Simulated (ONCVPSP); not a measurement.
# Pseudopotential generation for mercury: ONCV, PBE, scalar-relativistic.

```json
{
  "Element": "mercury (Hg)",
  "Generator": "ONCVPSP 4.0.1",
  "Type": "optimised norm-conserving Vanderbilt (ONCV)",
  "Functional": "PBE",
  "Relativity": "scalar-relativistic",
  "Frozen core": "[Kr] 4d10 4f14",
  "Valence charge": "20",
  "Reference configuration": "5s2 5p6 5d10 6s2",
  "Partial waves": "5s+6s: rc 1.55 bohr, ncon 4, nbas 7, qcut 8.6 1/bohr, 2 projectors; 5p: rc 1.30 bohr, ncon 3, nbas 6, qcut 13.4 1/bohr, 2 projectors, debl 1.6 Ha; 5d: rc 2.05 bohr, ncon 4, nbas 8, qcut 8.5 1/bohr, 2 projectors, debl 2.7 Ha",
  "Local potential": "polynomial inside 0.95 bohr (lpopt 5, dvloc0 0 Ha)",
  "Core correction": "Teter function, fcfact 3, rcfact 1.45"
}
```

In the p channel the program set the typed energies aside and used -2.444, 0.250 Ha.

All-electron outer shells of the reference configuration (PBE, scalar-relativistic, ld1.x):

| shell | level (eV) | outermost node (bohr) | outermost maximum (bohr) |
| --- | --- | --- | --- |
| 5s | -118.18 | 0.47 | 0.82 |
| 4f | -95.89 | – | 0.37 |
| 5p | -66.52 | 0.51 | 0.93 |
| 5d | -9.86 | 0.55 | 1.17 |
| 6s | -6.82 | 1.08 | 2.21 |

(1) Estimate the cutoffs (Ha) at which the residual kinetic energy of the hardest occupied pseudo-wave falls to 1 and 0.1 mHa per electron.

(2) What does a ghost test show?

(3) Which valence shell sets the plane-wave cutoff?

(4) Tests: 5s2 5p6 5d10 6s1; 5s2 5p6 5d10 6s0; 5s2 5p6 5d9 6s0; 5s2 5p6 5d9 6s2 6p1. Which has the largest error in its energy relative to the reference configuration, and how large is it?

Results:

(1) 49 Ha and 57 Ha.

(2) No bound ghost flagged; GHOST(+) flagged for s at 39.8 eV, p at 440.2 eV.

(3) 5p: 49 Ha for 1 mHa per electron, against 26 Ha for 5s.

(4) 5s2 5p6 5d9 6s0, with -25 meV (all-electron minus pseudo) on +65.19 eV.

The ONCVPSP run behind this took 5.6 s of wall time on one thread (processor not recorded).
